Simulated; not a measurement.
The numbers below are computed, except where a source is named.
Question: Ionisation of the radium ion Ra2+, [Rn], to Ra3+, [Hg] 6p5, under several functionals. Dirac Kohn-Sham, spin-unpolarised, spherical densities, finite nucleus; open shells are shared between the two j in proportion to 2j + 1; a radial shooting solver on a logarithmic mesh with Libxc functionals. Known Delta-SCF values: Wu-Cohen GGA 34.236 eV. What does LDA (Slater exchange, VWN5 correlation) give, and what is its highest occupied eigenvalue?

Answer: 34.417 eV by Delta-SCF; the 6p3/2 eigenvalue is -27.291 eV. NIST: 31 eV (theoretical).

Beside tabulated values, note that spin-unpolarised runs miss the spin-polarisation part of the exchange energy of open shells.

Cost: 14 timed runs behind this took 0.18 to 0.19 s of wall time each (median 0.18 s), on one thread (processor not recorded).
